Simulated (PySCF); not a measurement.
C4H4F2O2. Atoms are numbered in the order given.

```xyz
12

C      2.9620    -0.3945     0.0000
C      1.6935    -0.0094     0.0000
O      0.8067     0.2651    -1.0189
C     -0.1398     0.5661     0.0000
C     -1.3354    -0.3723     0.0000
F     -2.0802    -0.1149    -1.0995
F     -2.0802    -0.1149     1.0995
O      0.8067     0.2651     1.0189
H      3.4773    -0.5507     0.9464
H      3.4773    -0.5507    -0.9464
H     -0.4737     1.6195     0.0000
H     -1.0273    -1.4318     0.0000
```
Charge 0, spin multiplicity 1.

Geometry: B3LYP-D3(BJ)/def2-SVP. This is a generated structure with no PubChem entry under its InChIKey; it may be hypothetical. Other conformers were not sampled.

All values below come from PBE/def2-TZVP run with PySCF.

ESP charges are fitted to the potential on shells at 1.4 to 2.0 van der Waals radii. Atomic charges (e):

| atom | Löwdin | meta-Löwdin | ESP fit |
|---|---|---|---|
| C1 | -0.26 | -0.42 | -0.92 |
| C2 | -0.41 | 0.37 | 0.60 |
| O3 | 0.28 | -0.33 | -0.33 |
| C4 | -0.33 | 0.27 | 0.23 |
| C5 | -0.49 | 0.42 | 0.15 |
| F6 | 0.19 | -0.26 | -0.15 |
| F7 | 0.19 | -0.26 | -0.15 |
| O8 | 0.28 | -0.33 | -0.33 |
| H9 | 0.14 | 0.15 | 0.31 |
| H10 | 0.14 | 0.15 | 0.31 |
| H11 | 0.14 | 0.13 | 0.14 |
| H12 | 0.13 | 0.12 | 0.14 |

Computed Mayer and Wiberg (Löwdin basis) orders of the bonds:
```json
[
 {"bond": "C1–C2", "Mayer": "1.79", "Wiberg": "2.11"},
 {"bond": "C2–O3", "Mayer": "1.09", "Wiberg": "1.49"},
 {"bond": "O3–C4", "Mayer": "0.99", "Wiberg": "1.38"},
 {"bond": "C4–C5", "Mayer": "0.96", "Wiberg": "1.15"},
 {"bond": "C5–F6", "Mayer": "1.13", "Wiberg": "1.76"},
 {"bond": "C5–F7", "Mayer": "1.13", "Wiberg": "1.76"},
 {"bond": "C2–O8", "Mayer": "1.09", "Wiberg": "1.49"},
 {"bond": "C4–O8", "Mayer": "0.99", "Wiberg": "1.38"},
 {"bond": "C1–H9", "Mayer": "0.95", "Wiberg": "0.87"},
 {"bond": "C1–H10", "Mayer": "0.95", "Wiberg": "0.87"},
 {"bond": "C4–H11", "Mayer": "0.91", "Wiberg": "0.84"},
 {"bond": "C5–H12", "Mayer": "0.96", "Wiberg": "0.86"}
]
```
